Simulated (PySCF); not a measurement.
PySCF input (TPSSh/def2-TZVPD):

```python
from pyscf import gto, scf, dft

mol = gto.M(
    atom='''
    C    -2.25084546   -0.02756413   -0.11565726
    C    -1.11033469    0.12750955    0.49176546
    C     0.12917447   -0.71272209    0.20559255
    C     1.27049657    0.11341881   -0.17756154
    N     2.15944881    0.77998730   -0.47294440
    H    -2.69045187   -0.63858073   -0.88760347
    H    -0.98962825    0.88681393    1.26095516
    H    -0.07015933   -1.43334932   -0.58841301
    H     0.40315246   -1.27864784    1.10083702
    ''',
    basis='def2-tzvpd',
    charge=0,
    spin=1,
    verbose=4,
)

mf = dft.UKS(mol, xc='tpssh').density_fit(auxbasis='def2-universal-jkfit')
mf.grids.level = 3
mf.conv_tol = 1e-9
mf.max_cycle = 100
mf.max_memory = 1500
mf.kernel()
if not mf.converged:
    mf = mf.newton()
    mf.kernel(mf.make_rdm1())
for _ in range(2):
    mo, _, stable, _ = mf.stability(return_status=True)
    if stable:
        break
    mf.kernel(mf.make_rdm1(mo, mf.mo_occ))
mf.analyze()
```

End of the output:

```
Extra cycle  E= -209.547807812472  delta_E= 5.63e-10  |g|= 3.87e-05  |ddm|= 5.34e-05
converged SCF energy = -209.547807812472  <S^2> = 0.76514023  2S+1 = 2.0150833
uhf_internal: lowest eigs of H = [0.21625697 0.21898989 0.29839426]
<class 'pyscf.df.df_jk.DFUKS'> wavefunction is stable in the internal stability analysis
**** SCF Summaries ****
Total Energy =                        -209.547807812471831
Nuclear Repulsion Energy =             132.623455019750054
One-electron Energy =                 -543.369360557042114
Two-electron Energy =                  201.198097724820229
Two-electron Coulomb Energy =          231.232220784629050
DFT Exchange-Correlation Energy =      -30.034123059808831
HOMO-LUMO gap [eV] =                     3.849089782693872
**** MO energy ****
                             alpha | beta                alpha | beta
MO #1   energy= -14.2503587923411  | -14.2500307239076  occ= 1 | 1
MO #2   energy= -10.1844444892949  | -10.1823680003039  occ= 1 | 1
MO #3   energy= -10.1590705850553  | -10.153624820035   occ= 1 | 1
MO #4   energy= -10.1521481931046  | -10.1523344102958  occ= 1 | 1
MO #5   energy= -10.1512806858945  | -10.1419604410323  occ= 1 | 1
MO #6   energy= -0.89273306740359  | -0.892108927029739 occ= 1 | 1
MO #7   energy= -0.818319830652506 | -0.811733196675    occ= 1 | 1
MO #8   energy= -0.729478469825871 | -0.713701832447519 occ= 1 | 1
MO #9   energy= -0.579096768349089 | -0.563928304525284 occ= 1 | 1
MO #10  energy= -0.515204597571611 | -0.512117428965162 occ= 1 | 1
MO #11  energy= -0.479189784305993 | -0.474453345999275 occ= 1 | 1
MO #12  energy= -0.463596356082976 | -0.454539445873643 occ= 1 | 1
MO #13  energy= -0.415216507135291 | -0.406977826363189 occ= 1 | 1
MO #14  energy= -0.351421323992496 | -0.350655757036208 occ= 1 | 1
MO #15  energy= -0.33072138362868  | -0.327316391836894 occ= 1 | 1
MO #16  energy= -0.324848255070778 | -0.324122652234259 occ= 1 | 1
MO #17  energy= -0.292119618117756 | -0.282130481443929 occ= 1 | 1
MO #18  energy= -0.249644673622292 | -0.108193231940312 occ= 1 | 0
MO #19  energy= -0.0362094080980238 | -0.0243373289822538 occ= 0 | 0
MO #20  energy= -0.00546261192829434 | -0.00325615041559091 occ= 0 | 0
MO #21  energy= 0.00805841303746968 | 0.00879889041298432 occ= 0 | 0
MO #22  energy= 0.0185622854543975 | 0.0210265496482762 occ= 0 | 0
MO #23  energy= 0.0210718035234182 | 0.0262230460529734 occ= 0 | 0
MO #24  energy= 0.0287911812425716 | 0.0355117721586941 occ= 0 | 0
MO #25  energy= 0.0516325838576879 | 0.0524943160417859 occ= 0 | 0
MO #26  energy= 0.0783834616360848 | 0.0806695432091874 occ= 0 | 0
MO #27  energy= 0.086707458004979  | 0.0914434523317011 occ= 0 | 0
MO #28  energy= 0.101006451084265  | 0.10515463782167   occ= 0 | 0
MO #29  energy= 0.103874893176042  | 0.112174118070808  occ= 0 | 0
MO #30  energy= 0.126584781652842  | 0.131287428917192  occ= 0 | 0
MO #31  energy= 0.130148701724423  | 0.135067572365895  occ= 0 | 0
MO #32  energy= 0.142991794450911  | 0.148684977429482  occ= 0 | 0
MO #33  energy= 0.153228111767261  | 0.155856726168114  occ= 0 | 0
MO #34  energy= 0.164138397736735  | 0.16607312299595   occ= 0 | 0
MO #35  energy= 0.172248505891419  | 0.17614662282852   occ= 0 | 0
MO #36  energy= 0.17879138482891   | 0.186073249921099  occ= 0 | 0
MO #37  energy= 0.187614944092659  | 0.191335082920561  occ= 0 | 0
MO #38  energy= 0.202308999876379  | 0.207855961980222  occ= 0 | 0
MO #39  energy= 0.218360859416576  | 0.221496368008668  occ= 0 | 0
MO #40  energy= 0.229401236105505  | 0.233052493208765  occ= 0 | 0
MO #41  energy= 0.230667288080268  | 0.237360516740573  occ= 0 | 0
MO #42  energy= 0.235561694019491  | 0.241512052148098  occ= 0 | 0
MO #43  energy= 0.240574240519981  | 0.246068889274809  occ= 0 | 0
MO #44  energy= 0.246831579253089  | 0.252462754184946  occ= 0 | 0
MO #45  energy= 0.256838804932286  | 0.261101254928586  occ= 0 | 0
MO #46  energy= 0.262791516823714  | 0.267543048139244  occ= 0 | 0
MO #47  energy= 0.272351816042697  | 0.275006828357362  occ= 0 | 0
MO #48  energy= 0.280558854532064  | 0.285484629236386  occ= 0 | 0
MO #49  energy= 0.286129333808173  | 0.289472685307422  occ= 0 | 0
MO #50  energy= 0.302275294047751  | 0.304565280099192  occ= 0 | 0
MO #51  energy= 0.312226115739251  | 0.315118312252989  occ= 0 | 0
MO #52  energy= 0.32114526370654   | 0.326299001343416  occ= 0 | 0
MO #53  energy= 0.337206056578418  | 0.342744305712697  occ= 0 | 0
MO #54  energy= 0.34164075814258   | 0.347645965272054  occ= 0 | 0
MO #55  energy= 0.352330836672746  | 0.356213214335143  occ= 0 | 0
MO #56  energy= 0.365830898839449  | 0.369767188749504  occ= 0 | 0
MO #57  energy= 0.371572744808386  | 0.375423774732528  occ= 0 | 0
MO #58  energy= 0.38999349915657   | 0.394696888418208  occ= 0 | 0
MO #59  energy= 0.404517664583694  | 0.407996791331086  occ= 0 | 0
MO #60  energy= 0.407326521523355  | 0.414867525843829  occ= 0 | 0
MO #61  energy= 0.413860248100257  | 0.421141877983826  occ= 0 | 0
MO #62  energy= 0.416826549408312  | 0.425229290934015  occ= 0 | 0
MO #63  energy= 0.442820416010971  | 0.447243912394559  occ= 0 | 0
MO #64  energy= 0.444539978535943  | 0.448395729215996  occ= 0 | 0
MO #65  energy= 0.46192157238239   | 0.466446230568394  occ= 0 | 0
MO #66  energy= 0.471521448666933  | 0.47539369008684   occ= 0 | 0
MO #67  energy= 0.482045617753003  | 0.487317630183074  occ= 0 | 0
MO #68  energy= 0.494013709548153  | 0.500421899775719  occ= 0 | 0
MO #69  energy= 0.506050100089576  | 0.509184274219822  occ= 0 | 0
MO #70  energy= 0.520048085658019  | 0.528377949960654  occ= 0 | 0
MO #71  energy= 0.538774415075772  | 0.542979608617992  occ= 0 | 0
MO #72  energy= 0.545694316868387  | 0.549734067703297  occ= 0 | 0
MO #73  energy= 0.550066338542211  | 0.5535753986949    occ= 0 | 0
MO #74  energy= 0.563601529870729  | 0.568150721025968  occ= 0 | 0
MO #75  energy= 0.573089218857433  | 0.575242737708184  occ= 0 | 0
MO #76  energy= 0.590477049615662  | 0.593495544904972  occ= 0 | 0
MO #77  energy= 0.591101410199152  | 0.594456802955553  occ= 0 | 0
MO #78  energy= 0.610671520466396  | 0.612848766358875  occ= 0 | 0
MO #79  energy= 0.623463116469625  | 0.624590987750786  occ= 0 | 0
MO #80  energy= 0.640264979939507  | 0.647322458445855  occ= 0 | 0
MO #81  energy= 0.648138959087849  | 0.650395869710869  occ= 0 | 0
MO #82  energy= 0.650702578935047  | 0.654783558501452  occ= 0 | 0
MO #83  energy= 0.658912756658375  | 0.663756517236204  occ= 0 | 0
MO #84  energy= 0.673575953453542  | 0.681824946708234  occ= 0 | 0
MO #85  energy= 0.677355224396607  | 0.690252268598519  occ= 0 | 0
MO #86  energy= 0.686941761165061  | 0.696461702133276  occ= 0 | 0
MO #87  energy= 0.699843095711164  | 0.702241905606924  occ= 0 | 0
MO #88  energy= 0.71896899811224   | 0.723972439389616  occ= 0 | 0
MO #89  energy= 0.742388062772913  | 0.744943265268817  occ= 0 | 0
MO #90  energy= 0.751929397075127  | 0.756409215568992  occ= 0 | 0
MO #91  energy= 0.780032784696115  | 0.793135701383301  occ= 0 | 0
MO #92  energy= 0.790369167667869  | 0.797159535965274  occ= 0 | 0
MO #93  energy= 0.810993136733434  | 0.819801359474833  occ= 0 | 0
MO #94  energy= 0.835718821507365  | 0.848950729129344  occ= 0 | 0
MO #95  energy= 0.858458729787075  | 0.866405989095971  occ= 0 | 0
MO #96  energy= 0.880090977439512  | 0.882684775213295  occ= 0 | 0
MO #97  energy= 0.902256753627187  | 0.908086754305333  occ= 0 | 0
MO #98  energy= 0.924347099412552  | 0.931147303780354  occ= 0 | 0
MO #99  energy= 0.936056777431278  | 0.940596230721753  occ= 0 | 0
MO #100 energy= 0.960638140360123  | 0.96706582188972   occ= 0 | 0
MO #101 energy= 0.972275399501924  | 0.990602997509551  occ= 0 | 0
MO #102 energy= 0.997688668471793  | 1.0021742715683    occ= 0 | 0
MO #103 energy= 1.06159583362482   | 1.07674082450441   occ= 0 | 0
MO #104 energy= 1.10487425593281   | 1.1171456509045    occ= 0 | 0
[...]
```

It need not be the lowest isomer of its formula.
